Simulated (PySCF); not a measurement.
Excitation energy of At by level of theory

At [Xe] 4f14 5d10 6s2 6p5 (2P) → At [Xe] 4f14 5d10 6s2 6p4 7s1 (4P), as a difference of total energies. All numbers are calculated (PySCF 2.14, scalar relativity by spin-free X2C-1e, in aug-cc-pwCVTZ-DK3 with one added diffuse shell each of s, d, f type (12s10p9d6f1g, 138 functions)). The calculations carry no spin-orbit coupling.

| method | excitation energy (cm⁻¹) |
| --- | --- |
| UHF | 44830 |
| M06 | 50187 |
| BP86 | 49327 |

Spin-orbit coupling is strong in these open shells (close to jj coupling). The scalar numbers leave it out and a first-order estimate fails, so it can dominate the gap to the real levels.

The promoted electron is Rydberg-like, and one or two diffuse shells describe it only roughly, which tends to raise the upper state.
